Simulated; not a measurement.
Po III, configuration [Hg] 6p2. Calculated with a radial shooting solver on a logarithmic mesh with Libxc functionals: Dirac Kohn-Sham, PBE, spin-unpolarised, spherical densities, finite nucleus; open shells are shared between the two j in proportion to 2j + 1; Fermi nuclear charge, rms radius 5.5628 fm.

Unscreened Slater integrals over Kohn-Sham orbitals (eV). Large and small components are both included. Empty in this configuration: 7s1/2.

F0(6p3/2,6p3/2): 9.5971
F2(6p3/2,6p3/2): 5.2513
F0(6p3/2,6p1/2): 10.072
G2(6p3/2,6p1/2): 5.3256
F0(6p3/2,6s1/2): 10.662
G1(6p3/2,6s1/2): 6.3492
F0(6p3/2,5d5/2): 11.786
F2(6p3/2,5d5/2): 3.7237
G1(6p3/2,5d5/2): 1.3089
G3(6p3/2,5d5/2): 1.1595
F0(6p3/2,7s1/2): 6.4154
G1(6p3/2,7s1/2): 0.93124
F0(6p1/2,6p1/2): 10.660
F0(6p1/2,6s1/2): 11.411
G1(6p1/2,6s1/2): 7.6818
F0(6p1/2,5d5/2): 12.916
G3(6p1/2,5d5/2): 1.7142
F0(6p1/2,7s1/2): 6.5290
G1(6p1/2,7s1/2): 0.65379
F0(6s1/2,6s1/2): 12.403
F0(6s1/2,5d5/2): 14.607
G2(6s1/2,5d5/2): 3.0532
F0(6s1/2,7s1/2): 6.6735
G0(6s1/2,7s1/2): 0.36927
F0(5d5/2,5d5/2): 20.701
F2(5d5/2,5d5/2): 10.878
F4(5d5/2,5d5/2): 7.3006
F0(5d5/2,7s1/2): 7.0251
G2(5d5/2,7s1/2): 0.37014
F0(7s1/2,7s1/2): 5.3946

Run time: the run behind this took 0.24 s on one thread (processor not recorded).
